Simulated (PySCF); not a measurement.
Several orderings of computed values.

All species are isolated and taken at one optimised geometry, non-relativistic unless stated; the electronic structure was computed with PySCF and density fitting.

Dipoles, sizes and rotational constants follow the conformer. The torsions of the flexible species, by atom-mapped SMILES:
- `[CH3:1][NH:2][Si@H:3]([PH2:4])[c:5]1[cH:6][cH:7][cH:8][cH:9][n:10]1`: C1–N2–Si3–P4 -52°, N2–Si3–C5–C6 118°, H–P4–Si3–N2 176°, H–P4–Si3–N2 84°
- `[CH3:1][NH:2][CH:3]1[SiH2:4][CH2:5][SiH2:6]1`: C1–N2–C3–Si4 180°
- `[CH:1]#[C:2][Si:3]([SiH3:4])([SiH3:5])[SiH2:6][OH:7]`: C2–Si3–Si6–O7 -54°, H–O7–Si6–Si3 56°
- `[CH:1]#[C:2][Si@@H:3]([SiH3:4])[O:5][SiH2:6][SiH3:7]`: C2–Si3–O5–Si6 -52°, Si3–O5–Si6–Si7 64°
- `[CH2:1]=[CH:2][CH2:3][N:4]([SiH3:5])[SiH3:6]`: C1–C2–C3–N4 116°, C2–C3–N4–Si5 -79°
- `[CH:1]#[C:2][CH2:3][SiH2:4][CH3:5]`: C2–C3–Si4–C5 60°
- `[CH2:1]=[CH:2][Si@@:3]([CH3:4])([NH2:5])[SiH3:6]`: C1–C2–Si3–C4 -142°, H–N5–Si3–C2 -51°, H–N5–Si3–C2 171°

The conformers of `C/N=C/CN[Si@@H](N)NC`, `CC(C)N[SiH2]N[SiH2]S`, `N#CC[Si@@H]1NC[Si@@H](O)N1` and `N#CC[Si@H](NC=O)[SiH2]N` aren't listed.

Question: Rank by HOMO–LUMO gap, lowest first (PBE0/pcSseg-1 at GFN2-xTB geometries).
A. `N#CC[Si@@H]1NC[Si@@H](O)N1`
B. `C([Si]([SiH3])([SiH2]O)[SiH3])#C`
C. `C(N[Si@@H](N)NC)/C=N/C`
D. `CN[Si@H](P)c1ccccn1`
E. `CC(C)N[SiH2]N[SiH2]S`
F. `CNC1[SiH2]C[SiH2]1`

Answer: D (5.60 eV), F (6.08 eV), C (6.22 eV), B (6.78 eV), E (7.13 eV), A (7.56 eV).

Q: By how much do the two ends of that ranking differ?

A: By 1.96 eV, between `N#CC[Si@@H]1NC[Si@@H](O)N1` and `CN[Si@H](P)c1ccccn1`.

Question: Rank by HOMO energy, highest first (PBE0/pcSseg-1 at GFN2-xTB geometries).
A. `CN[Si@H](P)c1ccccn1`
B. `N#CC[Si@H](NC=O)[SiH2]N`
C. `N#CC[Si@@H]1NC[Si@@H](O)N1`
D. `C/N=C/CN[Si@H](NC)N`
E. `CC(C)N[SiH2]N[SiH2]S`
F. `C#C[Si]([SiH3])([SiH3])[SiH2]O`

Answer: D (-6.19 eV), A (-6.60 eV), E (-6.94 eV), C (-7.05 eV), B (-7.26 eV), F (-7.61 eV).

Q: Give the two extremes of that set in hartree.

A: `C#C[Si]([SiH3])([SiH3])[SiH2]O`: -0.280 Eh; `C/N=C/CN[Si@@H](N)NC`: -0.228 Eh.

Question: Rank by smallest rotational constant, highest first (GFN2-xTB).
A. `C([Si@](N)(C)[SiH3])=C`
B. `[SiH2]1C(NC)[SiH2]C1`
C. `C=CCN([SiH3])[SiH3]`
D. `C#C[Si@@H]([SiH3])O[SiH2][SiH3]`
E. `C([Si]([SiH3])([SiH2]O)[SiH3])#C`
F. `CN[Si@H](P)c1ccccn1`
G. `C[SiH2]CC#C`

Answer: G (1.944 GHz), A (1.348 GHz), B (1.241 GHz), C (1.176 GHz), E (0.762 GHz), D (0.548 GHz), F (0.481 GHz).

Q: Give the two extremes of that set in cm⁻¹.

A: `CN[Si@H](P)c1ccccn1`: 0.0160 cm⁻¹; `C#CC[SiH2]C`: 0.0648 cm⁻¹.

Timing: 11 timed runs behind this (inputs of 13 to 23 atoms) took 26 to 93 s of wall time each (median 73 s), on one thread of various Arm Neoverse and Intel Xeon processors. The hosts were shared with other jobs, which can slow a run.
